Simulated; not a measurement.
Reaction (formal exchange of groups at a B–C bond): `BC(C)C=O` + `Cl[CH2][GeH3]` → `B[CH2][GeH3]` + `CC(Cl)C=O`

Computed with an electronic-structure code on PBE0-D4/def2-TZVP structures; ΔE is electronic, products minus reactants. CCSD(T)/CBS adds triple-zeta CCSD(T) − MP2 to the extrapolated MP2 energy (def2 sets, frozen cores). Functionals use def2-TZVPP. B3LYP here is the variant with VWN-RPA as its local correlation; programs differ in this. For Ge outer-core shells are correlated without core-valence functions, which leaves a few kJ/mol of doubt a bond. Scalar relativity is left out up to krypton. One conformer a species, not always the lowest.

```
   level  ΔE (kcal/mol)
B3LYP-D4           -9.9
   B3LYP           -9.9
```

**Question.** What does CCSD(T)/CBS give? (Estimate.)

**Answer.** Computed: -9.6 kcal/mol. The listed levels differ from it by -0.3, -0.3 kcal/mol.

Largest T1 diagnostic among the species: 0.014.

At CCSD(T), def2-SVP lies −1.1 kcal/mol from the extrapolated value and def2-TZVPP −0.4 kcal/mol. From PBE to PBE0 (25 % exact exchange), in def2-TZVPP and without D4, ΔE moves by −0.8 kcal/mol.

CCSD(T)/CBS has its own doubt, a few kJ/mol and more with outer-core shells, so smaller differences from it don't rank the levels.

Wall-clock times of runs on species here (8 to 12 atoms): PBE0-D4/def2-TZVPP single point (4 runs), 2.4 to 3.2 s each; PBE0-D4/def2-TZVP vibrational analysis (4 runs), 99 s to 2.3 min each. They ran on 2 to 4 threads of Arm Neoverse V1 or Arm Neoverse V2. The hosts were shared, so the times are rough. The program was a development build.
